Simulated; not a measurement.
Ir8+, configuration [Xe] 4f14 6d1 (not the ground configuration). Method: scalar-relativistic Kohn-Sham, AM05, spin-polarised, spherical densities, point nucleus; open shells are filled with parallel spins first (spin-orbit coupling, left out, can overturn this in heavy ions); computed with a radial shooting solver on a logarithmic mesh with Libxc functionals.

Normalised radial functions P(r) = r R(r), r in bohr:

```
   r/bohr * 5p down, o 5d down (the largest magnitude, 1.08, reaches the edge; | marks zero, & curves that meet)
 0.001373                             &
 0.002148                             &
 0.003362                             &
 0.005263                             o*
 0.008237                             o *
  0.01289                             o  *
  0.02018                             |o   *
  0.03158                             | o    *
  0.04943                             |   o *
  0.07737                            *|       o
   0.1211                   *         |        o
   0.1895                        *    |o
   0.2967                  o          |            *
   0.4643                    o        |        *
   0.7268        *                    |           o
    1.138  *                          |                         o
     1.78                    *        |               o
    2.787                            *|  o
    4.362                             &
    6.827                             &
```

5p down: eigenvalue -176.03 eV, 3 radial nodes at r = 0.0751, 0.217, 0.535 bohr, <r> = 1.06 bohr, 90 % of the charge inside 1.51 bohr. 5d down (empty): eigenvalue -119.03 eV, 2 radial nodes at r = 0.199, 0.580 bohr, <r> = 1.28 bohr, 90 % of the charge inside 1.85 bohr.

Cost: the run behind this needed 0.44 s (wall time) on one thread (processor not recorded).
